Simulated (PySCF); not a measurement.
Job file and geometry (Å, from PBE0-D3(BJ)/def2-SVP) of an NMR shielding run on `CC#[N]->[Cu][SH]`, C$_{2}$H$_{4}$CuNS, GIAO PBE0/pcSseg-1 Cu:pcSseg-2 NMR shielding, non-relativistic, gas phase in PySCF; density fitting, a coarse starting grid and PySCF grid level 2 are the driver's defaults:

```
$ OMP_NUM_THREADS=1 python probes_run.py task.json out

{"job": {"kind": "nmr", "xc": "PBE0", "basis": {"default": "pcSseg-1", "Cu": "pcSseg-2"}}, "charge": 0, "multiplicity": 1}
Cu     0.143005     0.033549    -2.165466
N      0.134651     0.029952    -0.302854
C      0.135813     0.040857     0.852760
C      0.137536     0.056533     2.299521
H      1.044714     0.557705     2.666579
H      0.115205    -0.972124     2.687887
H     -0.744574     0.598413     2.670692
S      0.196494     0.073052    -4.307328
H     -1.030095    -0.487367    -4.427449
```

Q: Write the output of this run.

A: 
```
coarse grid: 39128 points
cycle   1  E = -2169.9947083507  dE =  1.494e+00  |g| = 4.471e+00  |ddm| = 2.919e+00
cycle   2  E = -2165.5005106273  dE =  4.494e+00  |g| = 8.987e+00  |ddm| = 4.206e+00
cycle   3  E = -2171.3332112644  dE = -5.833e+00  |g| = 1.718e+00  |ddm| = 3.194e+00
cycle   4  E = -2171.5183885328  dE = -1.852e-01  |g| = 5.737e-01  |ddm| = 9.503e-01
cycle   5  E = -2171.5845362091  dE = -6.615e-02  |g| = 3.128e-01  |ddm| = 6.070e-01
cycle   6  E = -2171.5980395943  dE = -1.350e-02  |g| = 1.088e-01  |ddm| = 1.869e-01
cycle   7  E = -2171.6005630891  dE = -2.523e-03  |g| = 1.255e-02  |ddm| = 9.034e-02
cycle   8  E = -2171.6005849905  dE = -2.190e-05  |g| = 4.932e-03  |ddm| = 1.239e-02
cycle   9  E = -2171.6005894216  dE = -4.431e-06  |g| = 1.100e-03  |ddm| = 3.397e-03
final grid: 79680 points
cycle  10  E = -2171.6006095685  dE =  8.587e-07  |g| = 3.615e-03  |ddm| = 1.517e-03
cycle  11  E = -2171.6005991640  dE =  1.040e-05  |g| = 1.227e-02  |ddm| = 4.656e-03
cycle  12  E = -2171.6006105604  dE = -1.140e-05  |g| = 2.763e-04  |ddm| = 3.625e-03
cycle  13  E = -2171.6006105777  dE = -1.737e-08  |g| = 8.765e-05  |ddm| = 2.607e-04
cycle  14  E = -2171.6006105791  dE = -1.391e-09  |g| = 2.290e-05  |ddm| = 5.055e-05
cycle  15  E = -2171.6006105792  dE = -7.958e-11  |g| = 2.221e-06  |ddm| = 1.382e-05
converged SCF energy = -2171.6006105792

GIAO shielding tensors (ppm)
atom      isotropic    diamagn.    paramagn.     s11        s22        s33       span
  0 Cu     942.344    2408.428   -1466.084    204.119    269.079   2353.833   2149.714
  1 N       34.290     333.737    -299.447   -111.125   -109.687    323.681    434.806
  2 C       69.909     268.199    -198.290    -42.047    -38.083    289.855    331.902
  3 C      182.916     248.927     -66.011    174.119    174.425    200.205     26.086
  4 H       29.068      26.503       2.565     24.156     26.947     36.101     11.945
  5 H       29.074      26.825       2.249     24.099     26.980     36.143     12.044
  6 H       29.069      26.950       2.120     24.105     26.996     36.107     12.001
  7 S      852.332    1056.925    -204.594    774.142    806.445    976.407    202.265
  8 H       32.873      29.748       3.125     23.766     29.127     45.727     21.961
```

Q: Turn these shieldings into chemical shifts. Referencing at the same level of theory: 15N (σ = 265.67 ppm) vs NH3; 13C (σ = 184.41 ppm), 1H (σ = 31.27 ppm) vs TMS; 33S (σ = 495.66 ppm) against CS2.

A: Averaging equivalent atoms: N 1: 231.4; C 2: 114.5; C 3: 1.5; H 4/5/6: 2.20; H 8: -1.61; S 7: -357 ppm. No reference was computed at this level for Cu. Experimental scales use liquid or dissolved standards, which lie at an offset from isolated NH3 (liquid NH3: subtract about 20 ppm). Unscaled 15N shifts of sp2 nitrogen come out 20 to 40 ppm too high even then.

Size and cost of the density-fitted run: 168 basis functions, 26 s wall time on 1 thread of an Arm Neoverse V1, shared host; peak memory 0.96 GiB.
